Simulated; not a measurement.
Values are calculated unless marked as measured or tabulated.
Kinetic energies: the exact non-interacting value of the Kohn-Sham orbitals and orbital-free approximations, in hartree. Species: C2+ [He] 2s2; Og [Rn] 5f14 6d10 7s2 7p6. Level of theory: non-relativistic Kohn-Sham, exchange-only B88, spin-polarised, spherical densities, point nucleus (a radial shooting solver on a logarithmic mesh with Libxc functionals). Every spin shell is full or empty, so the densities are truly spherical. Functionals are evaluated on that one density, not self-consistently.

functional	C2+	Og
exact	36.3996	46324.4
Thomas-Fermi	32.583	44435
TF + vW	65.592	58821
TF + vW/9	36.250	46033
TF + vW/5	39.184	47312
LC94	36.256	46337
APBEK	36.265	46342
revAPBEK	36.552	46393
Perdew 92	36.258	46037
Thakkar	36.332	45912
Pearson	34.741	45981
LKT	55.260	52694
PG1	52.607	51269
DePristo-Kress	35.750	46225
Ernzerhof	36.973	46112

Run times: of two timed runs behind this, the shorter took 0.08 s of wall time and the longer 0.38 s, on one thread (processor not recorded).
